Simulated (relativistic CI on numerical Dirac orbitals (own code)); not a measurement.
## Line list: Electric-dipole lines, Rf⁸⁶⁺

These numbers are calculated, not measured: Dirac-Coulomb-Breit CI, orbitals from a KLI potential per configuration, model QED (radiative potential, 1s self-energy scaled to tabulated hydrogen-like ionisation energies), unscaled Slater integrals (own radial code, finite nucleus).

Configuration list (outside the closed core [Ne]): 3s²3p⁶, 3s²3p⁵3d, 3s3p⁶3d, 3s²3p⁵4s, 3s²3p⁵4p, 3s²3p⁵4d, 3s²3p⁵4f, 3s3p⁶4s, 3p⁶3d², 3p⁵3d³, 3p⁵3d²4s, 3p⁵3d²4p, 3p⁵3d²4d, 3p⁵3d²4f, 3p⁶3d4s, 3p⁵3d4s², 3p⁵3d4s4p, 3p⁵3d4s4d, 3p⁵3d4s4f. Double excitations out of closed p, d and f shells are left out; levels of such configurations are missing from the list, as are those of other unlisted configurations, and high levels can miss mixing partners.

| λ vac (nm) | Lower | Upper | A (s⁻¹) | gf | Branching (%) |
| --- | --- | --- | --- | --- | --- |
| 0.15429 | 3s²3p⁶ ¹S0 [1] | 3s²3p⁵4d ³D°1 [134] | 3.62e+14 | 3.88e-01 | 96.4 |
| 0.19858 | 3s²3p⁶ ¹S0 [1] | 3s²3p⁵4d ¹P°1 [62] | 9.21e+14 | 1.63e+00 | 99.9 |
| 0.20635 | 3s²3p⁵3d ³F°2 [10] | 3s²3p⁵4f ³G3 [149] | 9.24e+14 | 4.13e+00 | 93.8 |
| 0.20662 | 3s²3p⁵3d ³P°0 [2] | 3s²3p⁵4f ³D1 [69] | 4.70e+14 | 9.03e-01 | 46.6 |
| 0.20673 | 3s²3p⁵3d ³F°3 [4] | 3s²3p⁵4f ³F3 [72] | 1.86e+14 | 8.34e-01 | 18.9 |
| 0.20685 | 3s²3p⁵3d ³P°1 [3] | 3s²3p⁵4f ³D2 [71] | 5.68e+14 | 1.82e+00 | 57.1 |
| 0.20700 | 3s²3p⁵3d ³D°2 [5] | 3s²3p⁵4f ³F3 [72] | 7.34e+14 | 3.30e+00 | 74.6 |
| 0.20702 | 3s²3p⁵3d ³F°3 [4] | 3s²3p⁵4f ³G4 [70] | 9.18e+14 | 5.31e+00 | 93.6 |
| 0.20717 | 3s²3p⁵3d ³D°2 [5] | 3s²3p⁵4f ³D2 [71] | 3.22e+14 | 1.03e+00 | 32.4 |
| 0.20729 | 3s²3p⁵3d ³P°1 [3] | 3s²3p⁵4f ³D1 [69] | 4.45e+14 | 8.61e-01 | 44.2 |
| 0.20803 | 3s²3p⁵3d ³D°1 [11] | 3s²3p⁵4f ³F2 [150] | 8.17e+14 | 2.65e+00 | 83.0 |
| 0.21773 | 3s²3p⁵3d ³F°4 [6] | 3s²3p⁵4f ³F4 [75] | 9.84e+13 | 6.29e-01 | 10.6 |
| 0.21788 | 3s²3p⁵3d ¹D°2 [7] | 3s²3p⁵4f ¹D2 [76] | 1.50e+14 | 5.32e-01 | 16.3 |
| 0.21794 | 3s²3p⁵3d ³P°2 [12] | 3s²3p⁵4f ³D3 [151] | 8.90e+14 | 4.44e+00 | 95.1 |
| 0.21813 | 3s²3p⁵3d ³F°3 [14] | 3s²3p⁵4f ³G4 [152] | 9.26e+14 | 5.94e+00 | 100.0 |
| 0.21834 | 3s²3p⁵3d ³F°4 [6] | 3s²3p⁵4f ³G5 [73] | 9.26e+14 | 7.28e+00 | 100.0 |
| 0.21838 | 3s²3p⁵3d ¹D°2 [7] | 3s²3p⁵4f ¹F3 [74] | 7.66e+14 | 3.83e+00 | 81.9 |
| 0.21874 | 3s²3p⁵3d ³D°3 [8] | 3s²3p⁵4f ³F4 [75] | 8.25e+14 | 5.33e+00 | 89.3 |
| 0.21902 | 3s²3p⁵3d ³D°3 [8] | 3s²3p⁵4f ¹F3 [74] | 1.64e+14 | 8.23e-01 | 17.5 |
| 0.22028 | 3s²3p⁵3d ¹P°1 [9] | 3s²3p⁵4f ¹D2 [76] | 7.42e+14 | 2.70e+00 | 80.7 |
| 0.24717 | 3s²3p⁶ ¹S0 [1] | 3s²3p⁵4s ¹P°1 [19] | 1.93e+14 | 5.30e-01 | 99.7 |
| 0.24855 | 3p⁶3d² ³F2 [22] | 3p⁵3d²4s ³G°3 [186] | 1.92e+14 | 1.25e+00 | n/a |
| 0.51726 | 3p⁶3d² ³F2 [22] | 3p⁵3d³ ³D°1 [130] | 9.23e+13 | 1.11e+00 | n/a |
| 0.52072 | 3p⁶3d² ¹G4 [28] | 3p⁵3d³ ¹F°3 [148] | 7.01e+13 | 2.00e+00 | n/a |
| 0.52181 | 3s²3p⁶ ¹S0 [1] | 3s²3p⁵3d ³D°1 [11] | 7.32e+13 | 8.96e-01 | 99.9 |
| 0.52247 | 3p⁶3d² ³F3 [24] | 3p⁵3d³ ³D°2 [141] | 6.94e+13 | 1.42e+00 | n/a |
| 0.52343 | 3p⁶3d² ¹G4 [28] | 3p⁵3d³ ¹G°4 [145] | 8.35e+13 | 3.09e+00 | n/a |
| 0.52519 | 3p⁶3d² ³F4 [47] | 3p⁵3d³ ³G°5 [165] | 6.60e+13 | 3.00e+00 | n/a |
| 0.52538 | 3p⁶3d² ³F4 [47] | 3p⁵3d³ ³F°4 [164] | 6.42e+13 | 2.39e+00 | n/a |
| 0.53053 | 3p⁶3d² ³F2 [22] | 3p⁵3d³ ³F°2 [129] | 5.20e+13 | 1.10e+00 | n/a |
| 0.53147 | 3s²3p⁵3d ¹D°2 [7] | 3s3p⁶3d ¹D2 [17] | 4.82e+13 | 1.02e+00 | 39.7 |
| 0.53431 | 3s²3p⁵3d ³F°3 [4] | 3s3p⁶3d ³D2 [15] | 8.67e+13 | 1.85e+00 | 70.3 |
| 0.53449 | 3s²3p⁵4s ³P°2 [18] | 3s3p⁶4s ³S1 [127] | 1.07e+14 | 1.38e+00 | 82.3 |
| 0.53463 | 3s²3p⁵3d ³F°4 [6] | 3s3p⁶3d ³D3 [16] | 7.96e+13 | 2.39e+00 | 65.1 |
| 0.53529 | 3s²3p⁵3d ³D°3 [8] | 3s3p⁶3d ¹D2 [17] | 3.83e+13 | 8.23e-01 | 31.5 |
| 0.53610 | 3s²3p⁵3d ³D°2 [5] | 3s3p⁶3d ³D2 [15] | 3.01e+13 | 6.50e-01 | 24.5 |
| 0.53674 | 3s²3p⁵3d ³P°1 [3] | 3s3p⁶3d ³D1 [13] | 4.99e+13 | 6.47e-01 | 41.1 |
| 0.53889 | 3s²3p⁵3d ³D°2 [5] | 3s3p⁶3d ³D1 [13] | 5.05e+13 | 6.60e-01 | 41.6 |
| 0.54075 | 3s²3p⁵3d ³D°3 [8] | 3s3p⁶3d ³D3 [16] | 3.28e+13 | 1.01e+00 | 26.8 |
| 0.54600 | 3s²3p⁵3d ¹P°1 [9] | 3s3p⁶3d ¹D2 [17] | 3.42e+13 | 7.65e-01 | 28.2 |
| 1.3321 | 3s²3p⁵4p ³D2 [21] | 3s²3p⁵4d ³F°3 [38] | 1.32e+13 | 2.45e+00 | 95.0 |
| 1.3779 | 3s²3p⁵4s ³P°2 [18] | 3s²3p⁵4p ³D3 [33] | 1.30e+13 | 2.60e+00 | 20.7 |
| 1.4911 | 3s²3p⁶ ¹S0 [1] | 3s²3p⁵3d ¹P°1 [9] | 5.57e+12 | 5.57e-01 | 100.0 |
| 1.5100 | 3p⁶3d² ¹G4 [28] | 3p⁵3d³ ¹G°4 [106] | 5.68e+12 | 1.75e+00 | n/a |
| 1.5120 | 3p⁶3d² ³F2 [22] | 3p⁵3d³ ³G°3 [64] | 4.78e+12 | 1.15e+00 | n/a |

Terms are leading LS components. Brackets give the number of a level in order of energy, since labels repeat. The list gives strong lines, with weight on those to low levels, without lines whose two gauges differ by over a factor of 2.5, among the lowest 200 of 1944 levels, so that lines to higher ones, which can be the strongest, are missing. Levels whose partners in the same complex of configurations lie outside the list can be far off, and so can their lines. Rates are taken at the computed energies, electric ones in the length gauge.

At this charge energies of transitions that change n are usually good to better than 1 %, and those within a shell (Δn = 0) to a few per cent.

From the table, what is the radiative lifetime of 3s3p⁶3d ¹D2?

The listed rates from this level add up to about 1.21e+14 s⁻¹, 99 % of its decay; with all channels τ = 8.23e-15 s.

LS names give the leading component of a level, which can be under half, so a name can repeat, a term be missing and a line seem to break the LS rules.

Run time: the calculation behind this needed 1.3 s of wall time on one thread of Intel Xeon 6975P-C (Granite Rapids). The host was shared with other jobs.
